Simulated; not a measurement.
Pt II, configuration [Xe] 4f14 5d8 6s1 (not the ground configuration). All-electron calculation, scalar-relativistic Kohn-Sham, exchange-only B88, spin-polarised, spherical densities, point nucleus; open shells are filled with parallel spins first (spin-orbit coupling, left out, can overturn this in heavy ions). Program: a radial shooting solver on a logarithmic mesh with Libxc functionals.

Local quantities along the radius. ELF = 1/(1 + alpha^2) is the electron localisation function; alpha = (tau - tau_W)/tau_unif compares the Pauli kinetic energy density with that of the uniform gas (summed over spins); s = |grad rho|/(2 (3 pi^2)^(1/3) rho^(4/3)) is the reduced gradient. tau is taken from the large components.

r (bohr)    ELF    alpha       s
0.001589  0.999  0.02630  0.7316
0.002154  0.999  0.03049  0.6612
0.002919  0.999  0.03739  0.6177
0.003956  0.998  0.04927  0.5980
0.005361  0.995  0.07115  0.6010
0.007208  0.987   0.1137  0.6259
0.009769  0.958   0.2104  0.6723
0.01324   0.835   0.4439  0.7225
0.01794   0.527   0.9478  0.7041
0.02432   0.333    1.415  0.5070
0.03296   0.469    1.064  0.2989
0.04431   0.705   0.6467  0.3104
0.06005   0.703   0.6500  0.4355
0.08138   0.415    1.186  0.4542
0.1103    0.422    1.169  0.2301
0.1495    0.703   0.6498  0.2882
0.201     0.562   0.8835  0.4943
0.2724    0.288    1.573  0.2732
0.3691    0.661   0.7156  0.2072
0.5003    0.654   0.7280  0.4586
0.678     0.345    1.378  0.5704
0.9116    0.479    1.042  0.4189
1.235     0.628   0.7695  0.5637
1.674     0.455    1.094  0.7980
2.269     0.322    1.452   1.080
3.075     0.246    1.752   1.741
4.135     0.117    2.743   3.512
5.604     0.019    7.227   9.468
7.595     0.001    38.82   36.46

On this mesh the ELF has minima near r = 0.024, 0.095, 0.27, 0.68 bohr, which separate the shells, and maxima near 0.052 (0.74), 0.17 (0.71), 0.43 (0.72), 1.2 (0.63).

The calculation behind this took 0.52 s of wall time on one thread (processor not recorded).
